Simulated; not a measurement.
Exchange energies: the exact (Fock) value of the Kohn-Sham orbitals and density-functional approximations, in hartree. Species: Og [Rn] 5f14 6d10 7s2 7p6; Sr37+ 1s1; Mo+ [Kr] 4d5. Calculated with a radial shooting solver on a logarithmic mesh with Libxc functionals: non-relativistic Kohn-Sham, PBE, spin-polarised, spherical densities, point nucleus. Every spin shell is full or empty, so the densities are truly spherical. Functionals are evaluated on that one density, not self-consistently.

functional        Og     Sr37+       Mo+
exact       -645.760  -11.8687  -119.696
LDA          -624.95   -10.181   -113.46
B88          -645.83   -11.766   -119.75
PBE          -643.45   -11.621   -119.19
revPBE       -643.83   -11.795   -119.38
RPBE         -643.98   -11.820   -119.46
PW91         -645.73   -11.656   -119.70
PW86         -642.27   -11.827   -119.60
WC           -642.14   -11.390   -118.60
AM05         -625.82   -10.561   -113.93
APBE         -646.63   -11.803   -120.13
TPSS         -642.28   -11.869   -119.46
SCAN         -645.20   -11.869   -119.96
r2SCAN       -643.82   -11.869   -119.63
MS2          -641.14   -11.869   -119.09
MVS          -645.62   -11.869   -119.77

Time and hardware: 3 timed runs behind this needed 0.04 to 0.35 s of wall time each, on one thread (processor not recorded).
